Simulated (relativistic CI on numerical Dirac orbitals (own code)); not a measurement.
# One change at a time: Lr LXXXI

Base calculation: Dirac-Coulomb-Breit CI, separate exchange-only KLI orbitals for each configuration, a model potential for QED, unscaled Slater integrals.

CI space (outside the closed core [Ne]): 3s2 3p6 3d5, 3s2 3p5 3d6, 3s2 3p4 3d7, 3s 3p6 3d6, 3p6 3d7, 3s 3p5 3d7, 3s2 3p6 3d4 4s, 3s2 3p6 3d4 4p, 3s2 3p4 3d6 4s, 3s2 3p6 3d4 4d, 3s2 3p5 3d5 4s, 3s2 3p6 3d4 4f, 3s2 3p4 3d6 4p, 3s2 3p5 3d5 4p, 3s2 3p6 3d3 4s2, 3s 3p5 3d6 4s, 3s2 3p6 3d3 4s 4p, 3s 3p5 3d6 4p, 3s2 3p6 3d4 5s, 3s2 3p5 3d4 4s2, 3p6 3d6 4s, 3p6 3d5 4s2. Levels of other configurations are missing.

The lowest level and the first level of each name with at least 55 % of one term (blank where a level has no safe partner in the second run):

```json
{"Level": "3s2 3p6 3d5 2D_5/2", "Base (eV)": "0.00", "Shift (eV)": "0.00"}
{"Level": "3s2 3p6 3d5 2D_3/2", "Base (eV)": "390.31", "Shift (eV)": "+0.70"}
{"Level": "3s2 3p6 3d5 4G_9/2", "Base (eV)": "665.72", "Shift (eV)": "-2.20"}
{"Level": "3s2 3p6 3d5 2I_13/2", "Base (eV)": "667.25", "Shift (eV)": "-2.98"}
{"Level": "3s2 3p6 3d5 4D_1/2", "Base (eV)": "677.45", "Shift (eV)": "-1.23"}
{"Level": "3s2 3p6 3d5 2G_7/2", "Base (eV)": "689.07", "Shift (eV)": "-1.40"}
{"Level": "3s2 3p6 3d5 4F_5/2", "Base (eV)": "694.97", "Shift (eV)": "-0.75"}
{"Level": "3s2 3p6 3d5 2P_3/2", "Base (eV)": "743.04", "Shift (eV)": "+0.16"}
{"Level": "3s2 3p5 3d6 4H°_13/2", "Base (eV)": "1145.60", "Shift (eV)": "-3.44"}
{"Level": "3s2 3p5 3d6 4I°_15/2", "Base (eV)": "1156.01", "Shift (eV)": "-3.65"}
```

At this charge energies of transitions that change n are usually good to better than 1 %, and those within a shell (Δn = 0) to a few per cent.

Question: One thing was changed in a second run, which moved the levels as shown. Which?
A. Breit term removed
B. configuration mixing switched off
C. QED terms removed

Answer: B. Configuration mixing switched off. Without mixing, levels that were pushed by configurations of the same parity and J return to their single-configuration places.

LS names give the leading component of a level, which can be under half, so a name can repeat, a term be missing and a line seem to break the LS rules.

Cost: of two timed runs behind this, the shorter took 12 s of wall time and the longer 13 s, on one thread (processor not recorded).
